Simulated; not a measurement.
`C=N[SiH2]Br` + NH₃ → `C=N[SiH2]N` + HBr at 500 K and 1 bar (ligand exchange at the Si–Br bond).

Program: an electronic-structure code. Geometries: PBE0-D4/def2-TZVP. ΔE: electronic, gas phase. CBS: MP2 limit from def2 TZ/QZ plus the TZ coupled-cluster correction, frozen cores. This one scheme is used for every species. For Br outer-core shells are correlated without core-valence functions, which leaves a few kJ/mol of doubt a bond. Scalar relativity is left out up to krypton. One conformer a species, not always the lowest.

```tsv
species	CCSD(T)/CBS energy (Eh)	H − E (kJ/mol)	S (J/(mol·K))
`C=N[SiH2]Br`	-2957.59030	166.0	378.4
NH₃	-56.50880	108.2	211.8
`C=N[SiH2]N`	-440.16402	235.8	376.4
HBr	-2573.91920	30.5	213.7
```

H − E and S are ideal-gas, rigid-rotor, harmonic terms from PBE0-D4/def2-TZVP, for one conformer and one mirror image of each species. 1 Eh = 2625.50 kJ/mol, R = 8.31446 J/(mol·K).

By hand: ΔE, ΔH, ΔS and ΔG.

ΔE = (-440.16402) + (-2573.91920) − (-2957.59030) − (-56.50880) = 0.01588 Eh = 41.7 kJ/mol. Δ(H − E) = 235.8 + 30.5 − 166.0 − 108.2 = -7.9, so ΔH = 33.8 kJ/mol. ΔS = 376.4 + 213.7 − 378.4 − 211.8 = -0.1 J/(mol·K). ΔG = 33.8 − 500 × (-0.1)/1000 = 33.8 kJ/mol.

By hand: the equilibrium constant, and the temperature at which ΔG would vanish if ΔH and ΔS stayed fixed.

log₁₀ K = −ΔG/(RT ln 10) = -3.5. ΔH and −TΔS have one sign here, so there is no such temperature.

The number of gas molecules stays the same, so ΔS is small and ΔH decides. A doubt of 5 kJ/mol in ΔE shifts log₁₀ K by 0.5 here. Other conformers and mirror images would add mixing entropy, several J/(mol·K) or more a flexible species. These are equilibria of isolated gas molecules and say nothing of rates. Largest T1 diagnostic: 0.012 (customary marks: 0.02 for closed shells, 0.045 for open ones).

ΔS is within the doubt of such terms, so its sign, and with it that verdict, could turn.

Wall-clock times of runs on species here (2 to 10 atoms): PBE0-D4/def2-TZVP relaxation (4 runs), 2.4 to 33 s each; PBE0-D4/def2-TZVP vibrational analysis (4 runs), 3.5 s to 2.3 min each. They ran on 2 to 4 threads of various AMD EPYC, Arm Neoverse and Intel Xeon processors. The hosts were shared with other jobs. The program was a development build.
